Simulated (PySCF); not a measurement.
These are PBE-D3(BJ)/def2-TZVP // B3LYP-D3(BJ)/def2-TZVP (PySCF 2.14.0) values and carry that method's errors. All species are isolated molecules in the gas phase. One relaxed conformer stands for a flexible species; it need not be the lowest. Excitations are Tamm–Dancoff values on a coarser integration grid. The basis has no diffuse functions, so Rydberg states are missing or too high.

Reference species (SMILES): `C=C/C=C\OC` (C–C–C–C torsion -180°, C–C–O–C torsion 180°) (neutral, multiplicity 1).

brightest of the four lowest singlets (TDA): 5.22 eV
S1 excitation (TDA): 5.22 eV
LUMO: -1.36 eV
S1 oscillator strength: 0.651

Changed species: `C=C/C=C/OC` (C–C–C–C torsion -180°, C–C–O–C torsion 0°).

**Question.** Predict the effect on the brightest of the four lowest singlets (TDA), S1 excitation (TDA), LUMO and S1 oscillator strength.

**Answer.** the brightest of the four lowest singlets (TDA) rises by 0.43 eV, to 5.65 eV; the S1 excitation (TDA) rises by 0.43 eV, to 5.65 eV; the LUMO increases by 0.16 eV, to -1.20 eV; the S1 oscillator strength rises by 0.082, to 0.733.
